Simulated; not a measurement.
Polarisability of neutral radium, [Rn] 7s2, at imaginary frequency. All-electron calculation, scalar-relativistic Kohn-Sham, exchange-only LDA, spin-unpolarised, spherical densities, finite nucleus; Fermi nuclear charge, rms radius 5.7211 fm. Program: a radial shooting solver on a logarithmic mesh with Libxc functionals. Response by self-consistent Sternheimer equations with the Hartree and adiabatic exchange-only LDA kernel, the relativistic mass of each level held fixed and spin-orbit coupling left out.

w (hartree)  alpha1(iw) (bohr^3)  alpha2(iw) (bohr^5)
0.00266                    244.1                 8439
0.0143                     239.2                 8250
0.0360                     215.4                 7349
0.0697                     164.6                 5504
0.118                      106.2                 3482
0.186                      63.13                 2001
0.280                      37.66                 1103
0.413                      23.36                598.5
0.605                      14.80                320.6
0.892                      9.169                167.3
1.35                       5.345                82.54
2.12                       2.865                36.90
3.59                       1.353                14.05
6.94                      0.4940                4.081
17.5                      0.1119               0.6855

Static values: alpha1 = 244.3 bohr^3 (36.19 angstrom^3; uncoupled 445.9), alpha2 = 8446 bohr^5, alpha3 = 286600 bohr^7. C6 = 4805, C8 = 795500, triple-dipole C9 = 836800 atomic units. One-pole (London) frequency 4 C6 / (3 alpha1^2) = 0.107 hartree, against 0.097 for minus the highest occupied eigenvalue. Recommended static value: 246 bohr^3 (Schwerdtfeger and Nagle, 2023 table).

Time and hardware: the calculation behind this needed 2.1 s of wall time on one thread (processor not recorded).
